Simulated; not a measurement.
# Nudged elastic band run: C$_{2}$H$_{8}$OZn

Input:

```yaml
crystal:
  periodic: [false, false, false]
  atoms:
    - { symbol: Zn, position_ang: [-0.444281, -0.995412, 0.071033] }
    - { symbol: C, position_ang: [1.37042, -0.3265, 0.379094] }
    - { symbol: C, position_ang: [1.779585, 0.905455, -0.451767] }
    - { symbol: O, position_ang: [-2.120297, -1.679278, -0.06048] }
    - { symbol: H, position_ang: [-3.423971, 0.262462, 0.606401] }
    - { symbol: H, position_ang: [-3.84046, 0.893831, 0.748974] }
    - { symbol: H, position_ang: [1.449459, -0.103653, 1.46673] }
    - { symbol: H, position_ang: [2.071373, -1.170666, 0.19449] }
    - { symbol: H, position_ang: [1.119977, 1.778595, -0.262798] }
    - { symbol: H, position_ang: [2.817429, 1.231873, -0.217585] }
    - { symbol: H, position_ang: [1.747261, 0.706509, -1.543953] }
    - { symbol: H, position_ang: [-2.526298, -1.503018, -0.930038] }
basis:
  gaussian: { orbitals: def2-SVP }
hamiltonian:
  xc: revpbe
neb:
  order_check: false
  images: 5
  f_tol: 0.05
  max_iterations: 60
  final_atoms:
    - { symbol: Zn, position_ang: [-2.94703954, -0.62264567, -0.09682816] }
    - { symbol: C, position_ang: [1.43647457, 0.28962961, 1.07605914] }
    - { symbol: C, position_ang: [1.17049441, 0.38322712, -0.43265056] }
    - { symbol: O, position_ang: [-1.96722909, -1.28019445, -1.46270432] }
    - { symbol: H, position_ang: [0.59529569, 0.70857692, 1.66953524] }
    - { symbol: H, position_ang: [-3.78101941, -0.18013068, 1.10531614] }
    - { symbol: H, position_ang: [2.3513614, 0.84637967, 1.37012017] }
    - { symbol: H, position_ang: [1.57345784, -0.76330481, 1.40150433] }
    - { symbol: H, position_ang: [0.25446851, -0.17390188, -0.72142082] }
    - { symbol: H, position_ang: [1.04414891, 1.43831968, -0.75818027] }
    - { symbol: H, position_ang: [2.01204433, -0.04034334, -1.02091691] }
    - { symbol: H, position_ang: [-1.74226061, -0.60541416, -2.12973297] }
  initial_path:
    images:
      - { positions_ang: [[-0.444281, -0.995412, 0.071033], [1.37042, -0.3265, 0.379094], [1.779585, 0.905455, -0.451767], [-2.120297, -1.679278, -0.06048], [-3.423971, 0.262462, 0.606401], [-3.84046, 0.893831, 0.748974], [1.449459, -0.103653, 1.46673], [2.071373, -1.170666, 0.19449], [1.119977, 1.778595, -0.262798], [2.817429, 1.231873, -0.217585], [1.747261, 0.706509, -1.543953], [-2.526298, -1.503018, -0.930038]] }
      - { positions_ang: [[-0.74031146, -0.76102676, -0.0652626], [1.10547869, -0.19227958, 0.55949666], [1.51383045, 0.83949286, -0.42274603], [-1.78691367, -1.73160227, -0.4676035], [-2.45308584, 0.44347307, 0.86737574], [-3.0488559, 0.92734769, 0.90097932], [1.43898311, -0.06713739, 1.51455373], [1.40621106, -1.07838424, 0.40568089], [0.772901, 1.51670188, -0.49390489], [2.40486517, 1.35529359, -0.20890656], [1.68051994, 0.47880535, -1.36304689], [-2.29342555, -1.73048619, -1.22651487]] }
      - { positions_ang: [[-1.03634193, -0.52664153, -0.20155819], [0.84053738, -0.05805916, 0.73989931], [1.2480759, 0.77353073, -0.39372505], [-1.45353033, -1.78392655, -0.874727], [-1.48220067, 0.62448415, 1.12835048], [-2.25725179, 0.96086438, 1.05298464], [1.42850721, -0.03062177, 1.56237747], [0.74104911, -0.98610248, 0.61687177], [0.425825, 1.25480875, -0.72501178], [1.99230133, 1.47871418, -0.20022813], [1.61377889, 0.25110169, -1.18214079], [-2.06055309, -1.95795439, -1.52299173]] }
      - { positions_ang: [[-1.33237239, -0.29225629, -0.33785379], [0.57559607, 0.07616127, 0.92030197], [0.98232135, 0.70756859, -0.36470408], [-1.120147, -1.83625082, -1.28185049], [-0.51131551, 0.80549522, 1.38932522], [-1.46564769, 0.99438106, 1.20498995], [1.41803132, 0.00589384, 1.6102012], [0.07588717, -0.89382072, 0.82806266], [0.078749, 0.99291563, -0.95611867], [1.5797375, 1.60213476, -0.19154969], [1.54703783, 0.02339804, -1.00123468], [-1.82768064, -2.18542258, -1.8194686]] }
      - { positions_ang: [[-1.87059477, -0.40238608, -0.25751192], [0.86255557, 0.14731738, 0.97222103], [1.0450457, 0.59945477, -0.38735291], [-1.4025077, -1.6508987, -1.3421351], [-0.14244511, 0.77318912, 1.48272856], [-2.23743827, 0.60287715, 1.17176535], [1.72914135, 0.28605579, 1.53017419], [0.57507739, -0.85031542, 1.01920988], [0.13732217, 0.60397646, -0.87788606], [1.40120797, 1.54752974, -0.38042655], [1.70204, 0.00215091, -1.00779542], [-1.7992073, -1.65875311, -1.92289006]] }
      - { positions_ang: [[-2.40881716, -0.51251588, -0.17717004], [1.14951507, 0.21847349, 1.02414009], [1.10777005, 0.49134094, -0.41000173], [-1.68486839, -1.46554657, -1.40241971], [0.22642529, 0.74088302, 1.5761319], [-3.00922884, 0.21137323, 1.13854075], [2.04025138, 0.56621773, 1.45014718], [1.07426761, -0.80681012, 1.21035711], [0.19589534, 0.21503729, -0.79965344], [1.22267844, 1.49292471, -0.56930341], [1.85704216, -0.01909621, -1.01435617], [-1.77073395, -1.13208363, -2.02631152]] }
      - { positions_ang: [[-2.94703954, -0.62264567, -0.09682816], [1.43647457, 0.28962961, 1.07605914], [1.17049441, 0.38322712, -0.43265056], [-1.96722909, -1.28019445, -1.46270432], [0.59529569, 0.70857692, 1.66953524], [-3.78101941, -0.18013068, 1.10531614], [2.3513614, 0.84637967, 1.37012017], [1.57345784, -0.76330481, 1.40150433], [0.25446851, -0.17390188, -0.72142082], [1.04414891, 1.43831968, -0.75818027], [2.01204433, -0.04034334, -1.02091691], [-1.74226061, -0.60541416, -2.12973297]] }
```

Command:

```bash
$ dft run input.yaml --threads 2 --pin off --max-ram 3072MiB --backend cpu --events-out ev --progress --plain --runs-dir out
```

Output, in part (warnings, iteration lines, the closing report on the highest movable image, with atoms numbered from 0):

```
NEB end point (image 0): max|allowed force component| = 6.200e-3 eV/Å (the criterion of neb.relax_end_points is 1.000e-2)
NEB end point (image 6): max|allowed force component| = 1.805e-2 eV/Å (the criterion of neb.relax_end_points is 1.000e-2)
NEB iter   1: max|band force component| = 3.175e1 eV/Å  barrier→ = 5.9576 eV  barrier← = 6.4459 eV  Δτ_max = 0.2000 Å  (202 SCF iters)
NEB iter   2: max|band force component| = 4.850e0 eV/Å  barrier→ = 2.4046 eV  barrier← = 2.8929 eV  Δτ_max = 0.2000 Å  (171 SCF iters)
NEB iter   3: max|band force component| = 2.380e0 eV/Å  barrier→ = 1.2675 eV  barrier← = 1.7559 eV  Δτ_max = 0.1958 Å  (160 SCF iters)
NEB iter   4: max|band force component| = 1.899e0 eV/Å  barrier→ = 0.8412 eV  barrier← = 1.3295 eV  Δτ_max = 0.1973 Å  (147 SCF iters)
NEB iter   5: max|band force component| = 1.243e0 eV/Å  barrier→ = 1.0974 eV  barrier← = 1.5858 eV  Δτ_max = 0.1994 Å  (160 SCF iters)
NEB iter   6: max|band force component| = 8.461e-1 eV/Å  barrier→ = 0.9760 eV  barrier← = 1.4643 eV  Δτ_max = 0.1989 Å  (154 SCF iters)
NEB iter   7: max|band force component| = 6.005e-1 eV/Å  barrier→ = 0.6337 eV  barrier← = 1.1220 eV  Δτ_max = 0.2000 Å  (153 SCF iters)
NEB iter   8: max|band force component| = 4.513e-1 eV/Å  barrier→ = 0.3095 eV  barrier← = 0.7978 eV  CI = image 2  Δτ_max = 0.2000 Å  (156 SCF iters)
NEB iter   9: max|band force component| = 5.993e-1 eV/Å  barrier→ = 0.4480 eV  barrier← = 0.9363 eV  CI = image 2  Δτ_max = 0.0996 Å  (149 SCF iters)
NEB iter  10: max|band force component| = 5.668e-1 eV/Å  barrier→ = 0.5077 eV  barrier← = 0.9960 eV  CI = image 2  Δτ_max = 0.0501 Å  (152 SCF iters)
NEB iter  11: max|band force component| = 6.109e-1 eV/Å  barrier→ = 0.5291 eV  barrier← = 1.0174 eV  CI = image 2  Δτ_max = 0.0994 Å  (151 SCF iters)
NEB iter  12: max|band force component| = 6.285e-1 eV/Å  barrier→ = 0.5411 eV  barrier← = 1.0294 eV  CI = image 2  Δτ_max = 0.1998 Å  (148 SCF iters)
NEB iter  13: max|band force component| = 6.486e-1 eV/Å  barrier→ = 0.5718 eV  barrier← = 1.0601 eV  CI = image 2  Δτ_max = 0.2000 Å  (158 SCF iters)
NEB iter  14: max|band force component| = 7.357e-1 eV/Å  barrier→ = 0.6744 eV  barrier← = 1.1627 eV  CI = image 2  Δτ_max = 0.1978 Å  (146 SCF iters)
NEB iter  15: max|band force component| = 9.233e-1 eV/Å  barrier→ = 0.8516 eV  barrier← = 1.3399 eV  CI = image 2  Δτ_max = 0.1980 Å  (158 SCF iters)
NEB iter  16: max|band force component| = 1.062e0 eV/Å  barrier→ = 1.0172 eV  barrier← = 1.5055 eV  CI = image 2  Δτ_max = 0.2000 Å  (156 SCF iters)
NEB iter  17: max|band force component| = 1.180e0 eV/Å  barrier→ = 1.1193 eV  barrier← = 1.6077 eV  CI = image 2  Δτ_max = 0.1952 Å  (157 SCF iters)
NEB iter  18: max|band force component| = 1.287e0 eV/Å  barrier→ = 1.2297 eV  barrier← = 1.7181 eV  CI = image 2  Δτ_max = 0.1930 Å  (160 SCF iters)
NEB iter  19: max|band force component| = 1.461e0 eV/Å  barrier→ = 1.3658 eV  barrier← = 1.8542 eV  CI = image 2  Δτ_max = 0.1916 Å  (158 SCF iters)
NEB iter  20: max|band force component| = 1.665e0 eV/Å  barrier→ = 1.5653 eV  barrier← = 2.0536 eV  CI = image 2  Δτ_max = 0.1967 Å  (155 SCF iters)
NEB iter  21: max|band force component| = 1.730e0 eV/Å  barrier→ = 1.6676 eV  barrier← = 2.1559 eV  CI = image 2  Δτ_max = 0.1987 Å  (157 SCF iters)
NEB iter  22: max|band force component| = 1.674e0 eV/Å  barrier→ = 1.8011 eV  barrier← = 2.2895 eV  CI = image 2  Δτ_max = 0.1985 Å  (155 SCF iters)
NEB iter  23: max|band force component| = 1.453e0 eV/Å  barrier→ = 1.8878 eV  barrier← = 2.3761 eV  CI = image 2  Δτ_max = 0.1981 Å  (153 SCF iters)
NEB iter  24: max|band force component| = 8.579e-1 eV/Å  barrier→ = 2.0022 eV  barrier← = 2.4905 eV  CI = image 2  Δτ_max = 0.1906 Å  (157 SCF iters)
NEB iter  25: max|band force component| = 6.640e-1 eV/Å  barrier→ = 2.0566 eV  barrier← = 2.5449 eV  CI = image 2  Δτ_max = 0.1907 Å  (151 SCF iters)
NEB iter  26: max|band force component| = 5.690e-1 eV/Å  barrier→ = 1.9956 eV  barrier← = 2.4839 eV  CI = image 2  Δτ_max = 0.1000 Å  (150 SCF iters)
NEB iter  27: max|band force component| = 1.505e-1 eV/Å  barrier→ = 1.9708 eV  barrier← = 2.4591 eV  CI = image 2  Δτ_max = 0.2000 Å  (150 SCF iters)
NEB iter  28: max|band force component| = 1.142e-1 eV/Å  barrier→ = 1.9610 eV  barrier← = 2.4493 eV  CI = image 2  Δτ_max = 0.1022 Å  (150 SCF iters)
NEB iter  29: max|band force component| = 7.141e-2 eV/Å  barrier→ = 1.9569 eV  barrier← = 2.4453 eV  CI = image 2  Δτ_max = 0.0895 Å  (151 SCF iters)
NEB iter  30: max|band force component| = 7.202e-2 eV/Å  barrier→ = 1.9535 eV  barrier← = 2.4418 eV  CI = image 2  Δτ_max = 0.0953 Å  (153 SCF iters)
NEB iter  31: max|band force component| = 6.341e-2 eV/Å  barrier→ = 1.9509 eV  barrier← = 2.4393 eV  CI = image 2  Δτ_max = 0.1684 Å  (149 SCF iters)
NEB iter  32: max|band force component| = 2.228e-1 eV/Å  barrier→ = 1.9597 eV  barrier← = 2.4481 eV  CI = image 2  Δτ_max = 0.0851 Å  (148 SCF iters)
NEB iter  33: max|band force component| = 6.923e-2 eV/Å  barrier→ = 1.9483 eV  barrier← = 2.4367 eV  CI = image 2  Δτ_max = 0.0719 Å  (149 SCF iters)
NEB iter  34: max|band force component| = 3.554e-2 eV/Å  barrier→ = 1.9478 eV  barrier← = 2.4362 eV  CI = image 2  Δτ_max = 0.0000 Å  (299 SCF iters)
Total energy: -52654.14489204 eV, -1935.0041345212 hartree
Atom 0 at    -1.396103    -0.636916     0.029512 Å, force     0.017299    -0.018045    -0.031042 eV/Å
Atom 1 at     0.581487     0.052557     0.690897 Å, force    -0.017464    -0.003955     0.013470 eV/Å
Atom 2 at     1.241048     0.840736    -0.453036 Å, force     0.014537     0.001732    -0.002544 eV/Å
Atom 3 at    -2.141813    -1.769298    -1.165671 Å, force     0.000427     0.004874     0.008593 eV/Å
Atom 4 at    -0.894790     0.438005     1.113759 Å, force    -0.014801     0.011161     0.018261 eV/Å
Atom 5 at    -2.006487     0.538526     1.221899 Å, force     0.002924     0.010061     0.006229 eV/Å
Atom 6 at     0.762359     0.560961     1.668119 Å, force    -0.007464    -0.006498    -0.010606 eV/Å
Atom 7 at     1.030673    -0.958478     0.825517 Å, force     0.015275    -0.002975    -0.011070 eV/Å
Atom 8 at     0.764811     1.835586    -0.592124 Å, force    -0.004721    -0.000957    -0.004090 eV/Å
Atom 9 at     2.323432     1.030405    -0.274964 Å, force    -0.003392     0.004023     0.001037 eV/Å
Atom 10 at     1.165025     0.310201    -1.426269 Å, force    -0.000880    -0.006527     0.004896 eV/Å
Atom 11 at    -1.429445    -2.242086    -1.637535 Å, force    -0.001742     0.007104     0.006866 eV/Å
Dipole moment:     0.482119     0.053510     0.084595 e Å
```

The forces met the threshold. Neighbouring images differ by up to 2.4 eV, so the band resolves the path poorly. A vibrational analysis at the climbing image gives one clearly imaginary mode, 1452i cm⁻¹: a first-order saddle point. The orbitals stay closed-shell, which can raise the energy where a bond breaks towards radicals; this wasn't checked here.

Final band (atoms are numbered from 1 in the order of the input):

| image | path coordinate (Å) | energy (eV) | Zn1–C2 (Å) | H5–H6 (Å) | Zn1–H6 (Å) |
| --- | --- | --- | --- | --- | --- |
| 0 | 0.00 | 0.00 | 1.96 | 0.77 | 3.94 |
| 1 | 2.52 | 0.11 | 1.95 | 0.77 | 3.11 |
| 2 | 5.04 | 1.95 | 2.20 | 1.12 | 1.78 |
| 3 | 7.65 | -0.45 | 3.59 | 3.48 | 1.53 |
| 4 | 10.26 | -0.46 | 3.57 | 3.50 | 1.53 |
| 5 | 12.87 | -0.46 | 4.75 | 5.83 | 1.53 |
| 6 | 15.48 | -0.49 | 4.63 | 4.50 | 1.53 |

Time of the run: 4.5 min on 2 threads of Intel(R) Xeon(R) Platinum 8488C (Sapphire Rapids), with other jobs on the host, peak memory 0.17 GiB.
